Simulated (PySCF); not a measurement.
Isomers of C5H16Si2. The calculation used PBE0-D3(BJ)/def2-SVP geometry optimisation, gas phase in PySCF. One conformer each; no zero-point energy, no entropy. No frequencies were run at this level. Point groups hold within 0.08 Å.

Question: Order them by energy at this level, lowest first, and give relative energies in kcal/mol.
A. `[CH3:1][CH2:2][C:3]([SiH3:4])([SiH3:5])[CH2:6][CH3:7]` with C1–C2–C3–Si4 -60°, C2–C3–C6–C7 177°
B. `[CH3:1][CH:2]([CH3:3])[Si@H:4]([CH3:5])[CH2:6][SiH3:7]` with C1–C2–Si4–C5 67°, C2–Si4–C6–Si7 -54°
C. `CC(C)(C)C([SiH3])[SiH3]`
D. `[CH3:1][CH2:2][CH2:3][C@@H:4]([SiH3:5])[CH2:6][SiH3:7]` with C1–C2–C3–C4 176°, C2–C3–C4–Si5 58°, C3–C4–C6–Si7 59°
E. `[CH3:1][CH2:2][CH2:3][CH2:4][CH2:5][SiH2:6][SiH3:7]` with C1–C2–C3–C4 180°, C2–C3–C4–C5 180°, C3–C4–C5–Si6 180°, C4–C5–Si6–Si7 -56°

Answer: B (0.0), E (14.9), C (17.5), A (21.1), D (21.4).

Neighbours under 2.5 kcal/mol apart (CCC([SiH3])([SiH3])CC and CCC[C@@H]([SiH3])C[SiH3]) can change places with a better method, another conformer or zero-point energy.

```json
{"SMILES": "CC(C)[Si@H](C)C[SiH3]", "E (Eh)": "-778.37302", "E rel (kcal/mol)": "0.0", "dipole (D)": "1.16", "point group": "C1", "A, B, C (MHz)": "2149, 1055, 855.5"}
{"SMILES": "CCCCC[SiH2][SiH3]", "E (Eh)": "-778.34930", "E rel (kcal/mol)": "14.9", "dipole (D)": "1.10", "point group": "C1", "A, B, C (MHz)": "3481, 540.1, 488.2"}
{"SMILES": "CC(C)(C)C([SiH3])[SiH3]", "E (Eh)": "-778.34516", "E rel (kcal/mol)": "17.5", "dipole (D)": "1.30", "point group": "C1", "A, B, C (MHz)": "1854, 1484, 1036"}
{"SMILES": "CCC([SiH3])([SiH3])CC", "E (Eh)": "-778.33935", "E rel (kcal/mol)": "21.1", "dipole (D)": "1.14", "point group": "C1", "A, B, C (MHz)": "1673, 1328, 1246"}
{"SMILES": "CCC[C@@H]([SiH3])C[SiH3]", "E (Eh)": "-778.33894", "E rel (kcal/mol)": "21.4", "dipole (D)": "0.42", "point group": "C1", "A, B, C (MHz)": "1665, 1034, 671.1"}
```

Question: How do the relative energies change in single points at PBE0/pcSseg-1 (no added dispersion term) on the same geometries?

Answer: 
| SMILES | PBE0-D3(BJ)/def2-SVP (kcal/mol) | PBE0/pcSseg-1 (kcal/mol) | shift |
| --- | --- | --- | --- |
| CC(C)[Si@H](C)C[SiH3] | 0.0 | 0.0 | 0.0 |
| CCCCC[SiH2][SiH3] | 14.9 | 14.1 | -0.8 |
| CC(C)(C)C([SiH3])[SiH3] | 17.5 | 19.3 | +1.8 |
| CCC([SiH3])([SiH3])CC | 21.1 | 23.6 | +2.5 |
| CCC[C@@H]([SiH3])C[SiH3] | 21.4 | 22.1 | +0.7 |

Each column counts from its own lowest isomer. The lowest isomer stays, but the order above it changes; the largest shift is 2.5 kcal/mol.

Wall times with 23 atoms in the input: PBE0/pcSseg-1 NMR shielding (5 runs), 35 s to 2.2 min each; PBE0-D3(BJ)/def2-SVP geometry optimisation (5 runs), 88 s to 8.5 min each. They ran on one thread of various Arm Neoverse and Intel Xeon processors. The times give a sense of scale, and aren't a controlled comparison. The hosts were shared, so the times are rough.
